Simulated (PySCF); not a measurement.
Someone meant to run MP2/STO-3G (PySCF) on H₃B₃O₃, triplet, at a GFN2-xTB geometry (a higher spin typed on purpose: for a closed-shell molecule this is an excited state).

Here is a job for PySCF.
```python
from pyscf import gto, scf, mp

mol = gto.M(
    atom='''
B 
O  1 1.516125
B  2 1.315022 1 116.350903
O  3 1.348715 2 127.805106 1 -5.150020
B  4 1.431220 3 117.619025 2 -6.931252
O  5 1.307253 4 114.038898 3 10.518626
H  1 1.209075 6 113.369147 5 -124.746707
H  3 1.189708 2 115.653952 1 173.522720
H  5 1.166893 6 126.943910 1 -179.603615
''',
    basis='sto-3g',
    charge=0,
    spin=2,
    verbose=3,
)

mf = scf.RHF(mol)
mf.kernel()

pt = mp.MP2(mf)
pt.kernel()
print('E(MP2) = %.10f' % pt.e_tot)
```

Output, abridged:

```
converged SCF energy = -296.4868534573

WARN: RMP2 method does not support ROHF method. ROHF object is converted to UHF object and UMP2 method is called.

E(UMP2) = -296.748553371845  E_corr = -0.261699914545149
E(SCS-UMP2) = -296.744916220175  E_corr = -0.258062762875757
E(MP2) = -296.7485533718
```

Problem. Diagnose this run.

Solution. A restricted method was typed for an open shell. The run ends without an error, but with the result of another method (restricted open-shell): -296.74855 Eh against -296.74918 Eh for the correct input (0.391 kcal/mol). Signs: <S^2> 2.00 in place of 2.03; MP2 correlation energy -0.2617 Eh in place of -0.2542 Eh. Mend: use the unrestricted one.
```diff
-mf = scf.RHF(mol)
+mf = scf.UHF(mol)
 mf.kernel()
```
